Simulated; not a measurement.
Cost and result for the atomization energy of C$_{2}$H$_{8}$Se$_{2}$Si, SMILES `C[Se][SiH2][Se]C` (13 atoms, 12 bonds).

```xyz
13

C    -2.6068   -0.0719    0.2831
Se   -1.1928    1.1788   -0.2399
Si    0.4256    0.3989    1.1528
Se    2.4585    0.8318    0.2674
C     2.2492   -0.2281   -1.3649
H    -2.9838    0.1725    1.2736
H    -3.4034    0.0419   -0.4501
H    -2.2302   -1.0927    0.2583
H     0.4334    1.0567    2.4845
H     0.1708   -1.0591    1.3238
H     3.1009    0.0122   -1.9986
H     2.2549   -1.2891   -1.1240
H     1.3237    0.0480   -1.8660
```

The species carries charge 0 and has multiplicity 1. Correlated methods include outer-core shells of Se, which these sets cover unevenly. Scalar relativity is left out up to krypton. All single points use the PBE0-D4/def2-TZVP geometry. It is one conformer, not always the lowest. Program: an electronic-structure code. All runs use 2 threads of an AMD EPYC 7R13 on a shared host and a share of an NVIDIA H100 80 GB. Times are those of one run each, without the atoms' runs, and a repeat can differ threefold. Electronic energies, without spin–orbit coupling; frozen cores. CCSD(T)/CBS adds CCSD(T) − MP2 in def2-TZVPP to the MP2 limit, and its time is that of the two runs behind it. T1 = 0.009. With those shells the extrapolation isn't a true limit. B3LYP takes the VWN-RPA correlation (the form of Gaussian; ORCA's B3LYP/G).

CCSD(T)/CBS is a level of theory with its own doubt, some kJ/mol a heavy atom from the limit and from the frozen cores, so smaller differences don't rank the functionals.

```tsv
level	functions	wall time	atomization (kcal/mol)	difference from CCSD(T)/CBS	per bond
PBE-D4/def2-TZVPP (with forces)	312	3.1 s	1053.6	8.1	0.7
B2PLYP/def2-TZVPP	312	3.4 s	1026.1	-19.4	-1.6
r2SCAN-D4/def2-TZVPP (with forces)	312	3.7 s	1044.7	-0.8	-0.1
PBE0-D4/def2-TZVPP	312	3.9 s	1042.5	-3.0	-0.2
B3LYP-D4/def2-TZVPP (with forces)	312	5 s	1039.9	-5.6	-0.5
ωB97X-V/def2-TZVPP	312	5 s	1045.1	-0.4	0.0
ωB97M-V/def2-TZVPP (with forces)	312	6 s	1039.1	-6.4	-0.5
CCSD(T)/def2-TZVPP	312	8 s	1017.2	-28.3	-2.4
MP2/def2-QZVPP	602	9 s	1040.1	-5.4	-0.4
CCSD(T)/CBS(def2)	–	17 s	1045.5	0.0	0.0
```

The D4 term adds +13.9 kcal/mol with B3LYP and +7.3 kcal/mol with PBE0; it sums over pairs of atoms, weighted by their polarisabilities, and B3LYP, whose exchange is more repulsive, gets the larger term. In def2-TZVPP, CCSD(T) changes the Hartree–Fock value by +253.7 kcal/mol (the triples alone add +14.9 kcal/mol) and MP2 changes it by +260.2 kcal/mol; breaking electron pairs costs correlation energy, which Hartree–Fock lacks. From PBE to PBE0 (25 % exact exchange), in def2-TZVPP and without D4, the atomization energy moves by −9.9 kcal/mol: exact exchange takes away binding that semilocal exchange gives to molecules.

For some Ge, Se and Sn compounds the MP2-based and the directly extrapolated limit differ by 10 to 25 kJ/mol.
